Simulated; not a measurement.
Species: CF2 (charge 0, singlet). SMILES: F[C]F
Coordinates optimised at B3LYP-D3(BJ)/def2-TZVP:
```xyz
3

F     -1.0201    -0.2528     0.0305
C     -0.0313     0.5961     0.0011
F      1.0410    -0.1446    -0.0312
```

Property: vertical ionisation energy (to the doublet state of charge +1; each state is the SCF solution reached for its spin; for the singlet the Hartree-Fock reference is unstable and T1 is 0.017), in eV. Correlated levels leave the core frozen unless marked. UHF or UKS for open shells. No spin-orbit coupling. No relativistic terms. CBS marks a two-point X^-3 extrapolation of the correlation energy; Hartree-Fock from the larger set. The bracket is a focal-point correction in the basis named.

```csv
level,program,vertical ionisation energy (eV)
PBE/def2-TZVPD,unnamed code,?
B2PLYP/def2-TZVPD,unnamed code,12.06
CCSD/aug-cc-pVDZ,unnamed code,12.09
"RI-MP2/CBS(aug-cc-pVTZ,aug-cc-pVQZ)+[CCSD(T)-MP2]/aug-cc-pVTZ",unnamed code,12.32
```

Q: Fill in the missing entries.

A: 
- PBE/def2-TZVPD, vertical ionisation energy (eV): 11.79
